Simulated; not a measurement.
Ideal-gas functions of `O[SiH](F)[SiH3]` at 298.15 K and 1 bar, from a frequency run at PBE0-D4/def2-TZVP.

Molar mass 96.21 g/mol, point group C1 (symmetry number 1), electronic degeneracy 1, moments of inertia 80.395, 177.685, 231.331 u Å². Harmonic wavenumbers (cm⁻¹, unscaled): 84, 142, 199, 243, 331, 418, 510, 525, 747, 826, 840, 855, 911, 932, 937, 964, 2198, 2221, 2231, 2236, 3912.

Use S(trans) = R[1.5 ln M + 2.5 ln T − 1.1517]; rotational temperatures θ = 24.2544 K / I; S(rot) = R[ln(√π/σ · √(T³/θAθBθC)) + 1.5]; for each mode x = 1.438777 ν̃/T, S = R[x/(eˣ − 1) − ln(1 − e⁻ˣ)] and H = RT x/(eˣ − 1); 1 cm⁻¹ = 0.0119627 kJ/mol; R = 8.31446 J/(mol·K).

**Question.** By hand: the entropy, in J/(mol·K).

**Answer.** Translation 165.8. Rotation: θ = 0.3017, 0.1365, 0.1048 K, giving 110.9. Vibration, mode by mode: 15.88, 11.62, 8.96, 7.45, 5.25, 3.76, 2.65, 2.50, 1.07, 0.78, 0.74, 0.70, 0.56, 0.51, 0.50, 0.45, 0.00, 0.00, 0.00, 0.00, 0.00, in all 63.4. Electronic 0.0. Sum 340.1 J/(mol·K).

**Question.** By hand: H − E and G − E in kJ/mol, counted from the electronic energy.

**Answer.** Zero-point energy ½ × 22262 × 0.0119627 = 133.2; thermal vibration 10.7; translation, rotation and pV give 4 RT = 9.9. H − E = 153.8 kJ/mol, and G − E = 153.8 − 298.15 × 340.1/1000 = 52.4 kJ/mol.

Vibration gives 19 % of the entropy, 27.5 J/(mol·K) of it from the modes under 150 cm⁻¹: soft modes count most, and the harmonic formula is weakest for them. The sum counts one conformer and one mirror image; others add a mixing term.

Wall times of runs on this molecule (9 atoms): PBE0-D4/def2-TZVP vibrational analysis, 5 min; PBE0-D4/def2-TZVP relaxation, 7.6 min. They ran on 2 threads (processor not recorded). The program was a development build.
